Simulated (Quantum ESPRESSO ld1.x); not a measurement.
All-electron atom: the niobium ion Nb27+ in [Ne] 3s2 3p2 (the NIST ground configuration).

All-electron calculation, Dirac Kohn-Sham, revPBE, spin-unpolarised, spherical densities, point nucleus; open shells are shared between the two j in proportion to 2j + 1. Program: ld1.x of Quantum ESPRESSO 7.5.

Energy parts (hartree):
part                    energy
total                 -3307.10
kinetic                3439.84
electron-nucleus      -7218.36
Hartree                 548.63
exchange-correlation    -77.21

Orbitals (lengths in bohr, moments of r in powers of bohr; <r^-3> diverges for s and p1/2; r(90%) holds 90 % of the orbital's charge):
| orbital | occ. | eigenvalue (hartree) | <r> | <r^-3> | r(90%) | <1/r> |
|---|---|---|---|---|---|---|
| 1s1/2 | 2 | -739.925 | 0.03608 | - | 0.0646 | 42.41 |
| 2s1/2 | 2 | -143.611 | 0.1555 | - | 0.240 | 9.764 |
| 2p1/2 | 2 | -136.168 | 0.1325 | - | 0.216 | 9.712 |
| 2p3/2 | 4 | -132.552 | 0.1368 | 2270 | 0.222 | 9.277 |
| 3s1/2 | 2 | -54.3998 | 0.3852 | - | 0.559 | 3.860 |
| 3p1/2 | 0.666667 | -51.8083 | 0.3700 | - | 0.548 | 3.798 |
| 3p3/2 | 1.33333 | -50.9588 | 0.3765 | 540.7 | 0.557 | 3.691 |

The highest occupied level is 3p3/2 at -1386.7 eV. Summed over all electrons, <r^2> = 0.8549 bohr^2, which gives a Langevin (diamagnetic) susceptibility term of -0.677 x 10^-6 cm^3/mol.

Cost: the run behind this took 0.82 s of wall time on one thread (processor not recorded).
